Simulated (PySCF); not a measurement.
**Broadened absorption spectrum of trans-Ti(SMe2)2F4**

Species: trans-Ti(SMe2)2F4, C₄H₁₂F₄S₂Ti (singlet state).
SMILES: `C[S](C)->[Ti]([F])([F])([F])([F])<-[S](C)C`

The calculation used TDDFT CAM-B3LYP/def2-SVPD, vertical, gas phase, core orbitals frozen in the response in PySCF. Isolated species at its PBE0-D3(BJ)/def2-SVP geometry, gas phase.

Broadening: Gaussians 0.4 eV wide at half height, area fixed by f = 4.319×10⁻⁹ ∫ε dν̃. The width is an assumption, not a result. The curve ends short of the highest state used, and states not computed would add to its high-energy end.

E (eV), ε (L mol⁻¹ cm⁻¹) and a bar:
```
     3.70          1 
     3.77          4 
     3.83         11 
     3.90         32 
     3.96         73 
     4.02        146 
     4.09        280 
     4.15        431 
     4.21        585 
     4.28        715 
     4.34        744 
     4.41        666 
     4.47        531 
     4.53        374 
     4.60        213 
     4.66        115 
     4.73         48 
     4.79         21 
     4.85          9 
     4.92          6 
     4.98         10 
     5.04         31 
     5.11        124 
     5.17        384 
     5.24       1253 #
     5.30       3027 ##
     5.36       6466 ####
     5.43      13389 #########
     5.49      21830 ###############
     5.56      32981 ######################
     5.62      41039 ###########################
     5.68      45078 ##############################
     5.75      42966 #############################
     5.81      36043 ########################
     5.87      26735 ##################
     5.94      16233 ###########
```

Problem. Locate the maxima and give the states behind the curve.

Solution. 286 nm (4.33 eV), ε about 750, made up of S1 (39%) and S2 (61%); 218 nm (5.70 eV), ε about 45000, made up of S6 (100%) (ε in L mol⁻¹ cm⁻¹; maxima over ε = 5, shares over 10%). The states used: S1 4.30 eV (f 0.0043); S2 4.34 eV (f 0.0068); S3 4.99 eV (f 0.0000); S4 5.04 eV (f 0.0000); S5 5.10 eV (f 0.0000); S6 5.70 eV (f 0.671); S7 5.76 eV (f 0.0000); S8 5.79 eV (f 0.0000); S9 5.88 eV (f 0.0000); S10 6.20 eV (f 0.0038); S11 6.24 eV (f 0.0002); S12 6.25 eV (f 0.012); S13 6.27 eV (f 0.0002); S14 6.41 eV (f 0.0011); S15 6.54 eV (f 0.0001).

Problem. Coming from long wavelengths, where does ε first pass 100 L mol⁻¹ cm⁻¹?

Solution. At about 311 nm (3.99 eV), 0.32 eV below S1.

Problem. On this curve, what absorbance would a 10⁻⁵ mol/L sample give at 308 nm over a 1 cm path?

Solution. 308 nm is 4.025 eV, where ε is about 150 L mol⁻¹ cm⁻¹, so A = ε c l ≈ 0.0015 (Beer–Lambert, with the gas-phase spectrum and the assumed width).

Problem. What would ε be at 5.70 eV, the highest of these maxima, with half the width (0.2 eV)?

Solution. About 90400 L mol⁻¹ cm⁻¹ against 45300, a factor of about 2.00; a lone state at its own centre would give exactly 2.

Cost: the TDDFT CAM-B3LYP/def2-SVPD run behind this (23 atoms in its input) needed 6.1 min of wall time on 2 threads of Intel Xeon Platinum 8259CL, with a peak memory of 3.2 GiB. The host was shared, so the time is rough.
